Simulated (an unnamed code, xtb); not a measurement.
One start relaxed at several levels (xtb for GFN2-xTB, else the unnamed code in def2-TZVP; the unnamed code runs restricted): Si(Me)3Cl (intended: SMILES C[Si](C)(C)Cl), torsions set: C1-Si2-C3-H9 = 120 deg, C1-Si2-C4-H12 = 90 deg.

```xyz
14

C     -1.6094    -0.5200     0.6555
Si    -0.0034     0.3960     0.1995
C      0.0969     0.6826    -1.6813
C      1.5170    -0.5689     0.8195
Cl    -0.0234     2.2205     1.1227
H     -1.6448    -1.5038     0.1982
H     -1.6975    -0.6538     1.7300
H     -2.4864     0.0286     0.3238
H      0.1528     1.7410    -1.9189
H      0.9744     0.2040    -2.1061
H     -0.7744     0.2798    -2.1895
H      1.8696    -1.2716     0.0714
H      1.2879    -1.1336     1.7188
H      2.3409     0.0990     1.0563
```
Charge 0, spin multiplicity 1.

Bonds are judged by distance (1.2 times the sum of covalent radii, 1.32 for bridging hydrogen, 1.5 where pieces are held stiffly; atoms across a flat four-ring of two O, N, S or halogen bridges, and doubly bridged s-block atoms, are not joined).

```json
[
 {"level": "GFN2-xTB", "first stationary point": "minimum", "lowering from it (kcal/mol)": "0.0", "final structure": "same bonds", "point group": "C3v", "Cl–Si bonds (Å)": "2.045", "C–Si bonds (Å)": "1.905", "C–H bonds (Å)": "1.085 to 1.086", "lowest mode (cm⁻¹)": "90", "rough cost (core-s, shared machine)": "-"},
 {"level": "PBE", "first stationary point": "minimum", "lowering from it (kcal/mol)": "0.0", "final structure": "same bonds", "point group": "C3v", "Cl–Si bonds (Å)": "2.097", "C–Si bonds (Å)": "1.876", "C–H bonds (Å)": "1.099 to 1.101", "lowest mode (cm⁻¹)": "141", "rough cost (core-s, shared machine)": "600"},
 {"level": "B3LYP (VWN5)", "first stationary point": "minimum", "lowering from it (kcal/mol)": "0.0", "final structure": "same bonds", "point group": "C3v", "Cl–Si bonds (Å)": "2.097", "C–Si bonds (Å)": "…", "C–H bonds (Å)": "…", "lowest mode (cm⁻¹)": "…", "rough cost (core-s, shared machine)": "1000"}
]
```

Estimate the withheld B3LYP (VWN5) entries.


- B3LYP (VWN5), C–Si bonds (Å): 1.871
- B3LYP (VWN5), C–H bonds (Å): 1.092 to 1.094
- B3LYP (VWN5), lowest mode (cm⁻¹): 147
